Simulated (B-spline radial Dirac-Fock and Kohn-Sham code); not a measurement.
Calculated with a radial finite-basis atomic code, using ΔSCF Dirac-Fock with Breit, self-energy and vacuum polarisation, finite nucleus, configuration average. No correlation.

Q: An atom or ion in its tabulated ground configuration has these computed binding energies (the last is its least bound level). Which is it?

| level | binding energy (eV) |
| --- | --- |
| 1s | 157647.7 |
| 2s | 31825.8 |
| 3p3/2 | 6873.6 |
| 4p1/2 | 2874.4 |
| 4f5/2 | 1532.6 |
| 5p1/2 | 1214.3 |
| 5d | 908.5 |

A: Rf²⁹⁺: Z = 104 with 75 electrons, [Xe] 4f14 5d7. The hydrogen-like estimate √(E/Ry) = 107.6 for the K level lies 3.6 above Z (screening lowers it, relativity raises it); the outermost level, at 908.5 eV, fixes the charge.

Q: Identify the element and charge state from the binding energies below (tabulated ground configuration; the least bound level is included).

```tsv
level	binding energy (eV)
1s	113241.9
2s	24003.8
2p1/2	23233.5
3p1/2	8181.1
3p3/2	7356.9
3d5/2	6674.9
4p	3837.7
```

A: Th⁵⁹⁺: Z = 90 with 31 electrons, [Ar] 3d10 4s2 4p1. The hydrogen-like estimate √(E/Ry) = 91.2 for the K level lies 1.2 above Z (screening lowers it, relativity raises it); the outermost level, at 3837.7 eV, fixes the charge.

Q: An atom or ion in its tabulated ground configuration has these computed binding energies (the last is its least bound level). Which is it?

```
level  binding energy (eV)
    K             115015.4
   L1              28646.1
 L2,3              26166.7
```

A: Ra⁸³⁺: Z = 88 with 5 electrons, [He] 2s2 2p1. The hydrogen-like estimate √(E/Ry) = 91.9 for the K level lies 3.9 above Z (screening lowers it, relativity raises it); the outermost level, at 26166.7 eV, fixes the charge.

Q: Identify the element and charge state from the binding energies below (tabulated ground configuration; the least bound level is included).

```
level  binding energy (eV)
    K              55417.7
   L1              11984.1
   L2              11557.6
   M1               4700.6
 M2,3               4416.7
```

A: Tb⁴⁹⁺: Z = 65 with 16 electrons, [Ne] 3s2 3p4. The hydrogen-like estimate √(E/Ry) = 63.8 for the K level lies 1.2 below Z (screening lowers it, relativity raises it); the outermost level, at 4416.7 eV, fixes the charge.

Q: Identify the element and charge state from the binding energies below (tabulated ground configuration; the least bound level is included).

| level | binding energy (eV) |
| --- | --- |
| K | 16651.2 |
| L1 | 2761.9 |
| L2 | 2550.0 |
| L3 | 2482.3 |
| M1 | 820.5 |
| M3 | 727.4 |
| M4,5 | 608.2 |

A: Sr¹⁶⁺: Z = 38 with 22 electrons, [Ar] 3d4. The hydrogen-like estimate √(E/Ry) = 35.0 for the K level lies 3.0 below Z; the outermost level, at 608.2 eV, fixes the charge.
